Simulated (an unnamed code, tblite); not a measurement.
Series Cu(acnac)L: vertical triplet (eV) at several levels, gas phase, relaxed structures; the unnamed code, xTB through tblite. xTB has no spin-polarisation term. Names give formal oxidation states. The structures are stationary points that may keep the symmetry of their start. Remarks come from the PBE and PBE0 runs and from stability tests at other levels; not every state was tested. HOMO above LUMO (over both spins in singlets and doublets, within one spin in higher multiplets; at PBE or PBE0), or a gap under 0.15 eV within one spin, warns that the state may not be the lowest or that an electron is smeared out.

| species | state | geometry | GFN1-xTB | GFN2-xTB | PBE-D4/def2-TZVP | r2SCAN-D4/def2-TZVP | PBE0-D4/def2-TZVP | remarks |
| --- | --- | --- | --- | --- | --- | --- | --- | --- |
| Cu(acnac)(C2H4) (C7H12CuNO) | singlet | r2SCAN-D4/def2-SVP | 3.29 | 3.21 | 3.07 | 3.01 | 3.09 | restricted SCF unstable in HF |
| Cu(acnac)(C3H6) (C8H14CuNO) | singlet | PBE-D4/def2-SVP | 3.24 | 3.14 | 3.02 | 2.96 | 3.04 | – |

(1) Estimate the rows for Cu(acnac)(C2H2) (C7H10CuNO) (singlet, PBE-D4/def2-SVP geometry).

(1) 
```tsv
species	state	geometry	GFN1-xTB	GFN2-xTB	PBE-D4/def2-TZVP	r2SCAN-D4/def2-TZVP	PBE0-D4/def2-TZVP	remarks
Cu(acnac)(C2H2) (C7H10CuNO)	singlet	PBE-D4/def2-SVP	3.23	3.16	2.98	2.92	3.02	restricted SCF unstable in HF, gap within one spin near zero at PBE or PBE0 (triplet)
```

Over the 3 species that have every level, the mean is 3.25 at GFN1-xTB, 3.17 at GFN2-xTB, 3.02 at PBE-D4/def2-TZVP, 2.97 at r2SCAN-D4/def2-TZVP, 3.05 at PBE0-D4/def2-TZVP.

Run times (inputs of 20 to 25 atoms), wall time on Arm Neoverse V1 or Arm Neoverse V2: PBE0-D4/def2-TZVP single point in the unnamed code (10 runs), 18 s to 1.9 min each on 4 threads. The times give a sense of scale. The hosts were shared, so the times are rough. The unnamed code was a development build.
